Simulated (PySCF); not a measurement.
[Co(NCH)6]2+ holds Co(II), d7, at total charge +2. The structure is a model geometry with rigid ligands and bond lengths from ionic radii and polar angle and twist changed to 49.10, 0.00°, not a minimum; coordination trigonal prismatic, point group D3h, metal–donor distances 2.17 Å.

```
19

Co    0.000    0.000    0.000
N     1.636    0.000    1.418
C     2.506    0.000    2.170
H     3.322    0.000    2.878
N    -0.818    1.417    1.418
C    -1.253    2.170    2.170
H    -1.661    2.877    2.878
N    -0.818   -1.417    1.418
C    -1.253   -2.170    2.170
H    -1.661   -2.877    2.878
N     1.636    0.000   -1.418
C     2.506    0.000   -2.170
H     3.322    0.000   -2.878
N    -0.818    1.417   -1.418
C    -1.253    2.170   -2.170
H    -1.661    2.877   -2.878
N    -0.818   -1.417   -1.418
C    -1.253   -2.170   -2.170
H    -1.661   -2.877   -2.878
```

Method (PySCF 2.14, density fitting): CASSCF(7,5) with orbitals averaged over all microstates of the shell, strongly contracted NEVPT2 on the averaged canonical orbitals; basis x2c-TZVPall on the metal, x2c-SVPall elsewhere; spin-free X2C; gas phase; spin-orbit coupling by state interaction with the mean-field operator over all roots.

**Question.** Which term lies lowest, and with what spin?

**Answer.** 4E' (S = 3/2, orbital degeneracy 2), orbital occupations from the lowest 2.0 1.5 1.5 1.0 1.0, by NEVPT2.

**Question.** Where do the spin-allowed transitions within the shell lie?

**Answer.** By NEVPT2: 4E'' at 6903 cm⁻¹ (1449 nm); 4A1'' at 7284 cm⁻¹ (1373 nm); 4A2'' at 7296 cm⁻¹ (1371 nm); 4A2' at 8778 cm⁻¹ (1139 nm); 4A2' at 20696 cm⁻¹ (483 nm); 4E'' at 21826 cm⁻¹ (458 nm). The strongest, at 20696 cm⁻¹, has f = 5.6e-06.

**Question.** Which is the lowest state of another spin?

**Answer.** 2E'' at 16920 cm⁻¹ by NEVPT2; CASSCF alone puts it at 19241 cm⁻¹ above the same ground state.

**Question.** What ligand-field parameters describe the result?

**Answer.** At CASSCF level (the NEVPT2 levels don't fit a ligand-field model well): orbital energies 0, 388, 388, 5387, 5387 cm⁻¹; B = 1204 cm⁻¹; C = 4463 cm⁻¹; B over its free-ion value at the same level 0.962; rms of the fit 86 cm⁻¹; ζ = 517 cm⁻¹ (free ion 526).

**Question.** What are the magnetic parameters?

**Answer.** Degenerate or low-lying orbital states mix with the ground state, so no spin-only Hamiltonian applies. The lowest spin-orbit level is 2-fold, effective g = 0.00, 0.00, 9.86; the next lies at 296.6 cm⁻¹. μeff is 5.36 μB at 300 K and 4.97 μB at 10 K; the spin-only value is 3.88 μB.

The ground state is orbitally degenerate in this regular structure, which would distort (Jahn–Teller), so its moment is that of the undistorted model. NEVPT2 lifts 4A1'' from 5617 to 7284 cm⁻¹; on the d shell alone such lifts tend to overshoot. Gaps between spin states lean to high spin in this active space.

The job took 38 s on one thread of Arm Neoverse V1 (shared host), with 246 basis functions and a peak of 0.68 GiB, launched as `OMP_NUM_THREADS=1 python lf_run.py task.json out`.
